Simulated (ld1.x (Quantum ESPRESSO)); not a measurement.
## Pseudopotential generation for Fr: ultrasoft, PBE, scalar-relativistic.

* Element: Fr (Z = 87)
* Generator: ld1.x (Quantum ESPRESSO) 7.5
* Type: ultrasoft
* Functional: PBE
* Relativity: scalar-relativistic
* Frozen core: [Xe] 4f14 5d10
* Valence charge: 9
* Reference configuration: 6s2 6p6 6d0 7s0.5 7p0 (charge +0.5)
* Partial waves: 6s (bound): rcut 2.45, rcutus 2.95 bohr; 7s (bound): rcut 2.45, rcutus 2.95 bohr; 6p (bound): rcut 2.90, rcutus 3.15 bohr; 7p (bound, empty): rcut 2.90, rcutus 3.15 bohr; 6d (bound, empty): rcut 4.30, rcutus 4.60 bohr; 6d channel at 0.95 Ry: rcut 4.30, rcutus 4.60 bohr
* Local potential: all-electron potential smoothed inside 2.75 bohr (lloc = -1)
* Core correction: none
* Augmentation charge: PSQ, inside the norm-conserving radii

All-electron outer shells of the reference configuration (PBE, scalar-relativistic, ld1.x):

| shell | level (eV) | outermost node (bohr) | outermost maximum (bohr) |
| --- | --- | --- | --- |
| 5d | -60.11 | 0.47 | 0.90 |
| 6s | -30.94 | 0.88 | 1.58 |
| 6p | -14.66 | 1.01 | 1.93 |
| 7s | -4.01 | 2.11 | 4.36 |
| 7p | -2.01 | 2.76 | 6.26 |
| 6d | -1.99 | 1.28 | 3.61 |

Is a potential produced?

No. ld1.x (Quantum ESPRESSO) 7.5 stopped with "chargeps: negative rho": the spherical valence density built from the smooth waves and the augmentation charge turned negative at some radius.

Timing: the run behind this lasted 0.65 s of wall time on one thread (processor not recorded).
